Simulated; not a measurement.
## A barrier at the coupled-cluster level

Start structure (Si5H13Cl, singlet), relaxed at PBE0-D4/def2-TZVP:

Si1  (-0.820, 2.892, 1.904)
Cl2  (-2.592, 2.049, 1.291)
H3  (-0.827, -0.747, 1.163)
Si4  (-0.038, -0.923, -0.089)
Si5  (-0.584, 0.736, -1.643)
Si6  (2.243, -0.791, 0.401)
Si7  (-0.507, -3.020, -1.009)
H8  (0.241, 1.863, 1.822)
H9  (-0.509, 4.032, 1.014)
H10  (-0.988, 3.352, 3.301)
H11  (-0.218, 2.088, -1.140)
H12  (-2.033, 0.717, -1.972)
H13  (0.193, 0.482, -2.887)
H14  (2.590, 0.545, 0.961)
H15  (2.636, -1.834, 1.387)
H16  (3.028, -0.997, -0.846)
H17  (-1.951, -3.137, -1.349)
H18  (-0.151, -4.106, -0.056)
H19  (0.289, -3.200, -2.253)
(Å)

The step: Si₄H₁₀ ([SiH3][SiH]([SiH3])[SiH3]) + SiH₃Cl ([SiH3][Cl]) → Si₅H₁₂ ([SiH3][Si]([SiH3])([SiH3])[SiH3]) + HCl; bonds formed: Si1–Si4, Cl2–H3; bonds broken: Si1–Cl2, H3–Si4. Basis: def2-TZVPP and def2-QZVPP; cores frozen in the correlated methods. Extrapolation: Hartree–Fock as exp(−7.88 √X), correlation as X^−2.97. Energies below are by CCSD(T) at an estimated basis limit (MP2 extrapolated from triple and quadruple zeta, plus CCSD(T) − MP2 in triple zeta).

**Question.** What are the electronic barrier and the energy of the step, from the start structure to the end structure? (To be estimated.)

**Answer.** By the calculation: Barrier 55.10 kcal/mol; step energy 18.02 kcal/mol (uphill); reverse barrier, their difference, 37.08 kcal/mol. Barrier and step energy count from the start structure, the reverse barrier from the end structure.

The saddle point: One imaginary mode of 628i cm⁻¹.
| pair | start (Å) | saddle (Å) | end (Å) |
| --- | --- | --- | --- |
| Si1–Si4 | 4.37 | 2.60 | 2.34 |
| Cl2–H3 | 3.31 | 1.81 | 1.28 |
| Si1–Cl2 | 2.06 | 2.61 | 4.00 |
| H3–Si4 | 1.49 | 1.71 | 4.17 |

Zero-point energy (harmonic, PBE0-D4): ZPE is 69.24 kcal/mol at the start and 67.92 kcal/mol at the saddle, so the barrier goes from 55.10 to 53.78 kcal/mol.

T1 diagnostic: at most 0.015.

Labels in which every atom is bracketed show which atoms are joined, not bond orders.

For scale, one of the runs: CCSD(T)/def2-TZVPP, 434 basis functions, launched by `dft run in.yaml --threads 4 --pin off --events-out ev --progress --plain --max-ram 66560MiB --backend cuda --devices 0, --max-vram 37GiB`. The run took 20 s on 4 CPU threads of an AMD EPYC 7R13 and a share of one NVIDIA H100 (shared host), with 1.1 GiB of host memory at its peak.
